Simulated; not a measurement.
C10H14Br2MnO4⁺, that is cis-MnBr2(acac)2 with one electron fewer. Total charge 1; triplet. Geometry PBE-D4/def2-SVP; atoms count from 1.

| atom | x (Å) | y (Å) | z (Å) |
| --- | --- | --- | --- |
| Mn1 | 0.5662 | -0.5501 | -0.4522 |
| Br2 | 1.3460 | -2.8890 | -0.6816 |
| Br3 | 2.2928 | -0.6458 | -2.2244 |
| O4 | -0.6914 | -0.9289 | 0.8851 |
| C5 | -0.4797 | -1.2107 | 2.1366 |
| C6 | -1.7035 | -1.6482 | 2.8839 |
| C7 | 0.7741 | -1.1034 | 2.7594 |
| C8 | 1.9066 | -0.5781 | 2.0985 |
| C9 | 3.2050 | -0.3577 | 2.8113 |
| O10 | 1.8998 | -0.2406 | 0.8533 |
| H11 | -1.5004 | -1.7981 | 3.9579 |
| H12 | -2.5081 | -0.8976 | 2.7539 |
| H13 | -2.0787 | -2.5946 | 2.4429 |
| H14 | 0.8549 | -1.3556 | 3.8235 |
| H15 | 3.1208 | -0.5285 | 3.8982 |
| H16 | 3.5707 | 0.6693 | 2.6129 |
| H17 | 3.9637 | -1.0501 | 2.3891 |
| O18 | -0.7749 | -0.8522 | -1.7517 |
| C19 | -1.2926 | -0.0182 | -2.5889 |
| C20 | -2.1923 | -0.6262 | -3.6201 |
| C21 | -1.0511 | 1.3726 | -2.5381 |
| C22 | -0.3027 | 1.9707 | -1.5117 |
| C23 | -0.1601 | 3.4586 | -1.3955 |
| O24 | 0.3071 | 1.3020 | -0.5782 |
| H25 | -2.7172 | 0.1364 | -4.2205 |
| H26 | -1.5811 | -1.2650 | -4.2922 |
| H27 | -2.9249 | -1.2966 | -3.1286 |
| H28 | -1.5379 | 2.0192 | -3.2780 |
| H29 | -0.7575 | 3.9916 | -2.1546 |
| H30 | 0.9096 | 3.7303 | -1.5091 |
| H31 | -0.4633 | 3.7842 | -0.3807 |

Single mean-field runs in def2-TZVP are fitted with def2-universal-jkfit. The relaxed charge 1 triplet is spin-contaminated (final ⟨S²⟩ up to 3.19, 2.00 for a pure state). In the charge 1 triplet, Br2 and Br3 lie 2.88 Å apart (atoms count from 1), so these atoms are partly bonded to each other. The name describes the quartet; other states may take another shape.

Estimate the Mulliken populations of the heavy atoms from the PBE0/def2-TZVP orbitals of the program.


| atom | charge (e) | spin (α − β) | d electrons |
| --- | --- | --- | --- |
| Mn1 | 0.35 | 3.39 | 5.18 |
| Br2 | 0.03 | -0.60 | – |
| Br3 | 0.03 | -0.60 | – |
| O4 | -0.29 | -0.06 | – |
| C5 | 0.39 | 0.00 | – |
| C6 | -0.38 | -0.01 | – |
| C7 | -0.43 | 0.03 | – |
| C8 | 0.45 | 0.01 | – |
| C9 | -0.38 | -0.01 | – |
| O10 | -0.26 | -0.05 | – |
| O18 | -0.26 | -0.05 | – |
| C19 | 0.45 | 0.01 | – |
| C20 | -0.38 | -0.01 | – |
| C21 | -0.43 | 0.03 | – |
| C22 | 0.39 | 0.00 | – |
| C23 | -0.38 | -0.01 | – |
| O24 | -0.29 | -0.06 | – |
Mulliken values depend strongly on the basis.

Where does the spin sit?

Summed by element: Mn 3.39, Br -1.21, O -0.21, C 0.03, H 0.00, of 2 unpaired in all. Largest on single atoms: Mn1 3.39, Br3 -0.60, Br2 -0.60.

And the Mayer bond orders between heavy atoms (over 0.3)?

Mn1–Br2 0.77 (2.48 Å); Mn1–Br3 0.77 (2.48 Å); Mn1–O4 0.77 (1.87 Å); Mn1–O10 0.76 (1.89 Å); Mn1–O18 0.76 (1.89 Å); Mn1–O24 0.77 (1.87 Å); Br2–Br3 0.49 (2.88 Å); O4–C5 1.26 (1.30 Å); C5–C6 0.99 (1.50 Å); C5–C7 1.42 (1.40 Å); C7–C8 1.36 (1.41 Å); C8–C9 1.00 (1.50 Å); C8–O10 1.28 (1.29 Å); O18–C19 1.28 (1.29 Å); C19–C20 1.00 (1.50 Å); C19–C21 1.36 (1.41 Å); C21–C22 1.42 (1.40 Å); C22–C23 0.99 (1.50 Å); C22–O24 1.26 (1.30 Å).
